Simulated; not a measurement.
CH$_{9}$PSi$_{2}$, SMILES `[SiH3]C[SiH2]P`. Charge 0, multiplicity 1.

```csv
atom,x (Å),y (Å),z (Å)
Si1,-0.432,1.043,1.847
C2,-0.041,-0.324,0.627
Si3,0.126,0.257,-1.145
P4,0.600,-1.356,-2.649
H5,0.644,2.069,1.829
H6,-0.550,0.508,3.230
H7,-1.717,1.700,1.485
H8,-0.830,-1.082,0.677
H9,0.892,-0.813,0.927
H10,1.213,1.269,-1.241
H11,-1.143,0.898,-1.585
H12,-0.393,-2.243,-2.149
H13,1.631,-1.926,-1.853
```

Task: What are the harmonic wavenumbers in cm⁻¹ at PBE0-D4/def2-TZVP (finite differences of forces, unscaled)? (Estimate.)

Result: The calculation gave: 37, 107, 111, 148, 186, 402, 448, 476, 564, 599, 600, 727, 770, 783, 841, 842, 922, 941, 947, 951, 1026, 1064, 1090, 1389, 2209, 2214, 2216, 2224, 2227, 2398, 2408, 3055, 3112.

Task: Is this a minimum?

Result: Yes, all 33 modes are real.

Task: Give the ideal-gas thermochemistry at 298.15 K and 1 bar (rigid rotor, harmonic oscillator; point group Cs, symmetry number 1).

Result: Zero-point energy 227.5 kJ/mol; H(298) − E = 251.9 kJ/mol; entropy 377.2 J/(mol·K), of which translation 167.3, rotation 115.1, vibration 94.8; G(298) − E = 139.5 kJ/mol. Modes under 100 cm⁻¹ are hindered rotations or soft bends, so the harmonic entropy is rough.

Wall times of runs on this molecule (13 atoms): PBE0-D4/def2-TZVP relaxation, 22 s; PBE0-D4/def2-TZVP vibrational analysis, 2.8 min. They ran on 4 threads of Arm Neoverse V2. The hosts were shared with other jobs. The program was a development build.
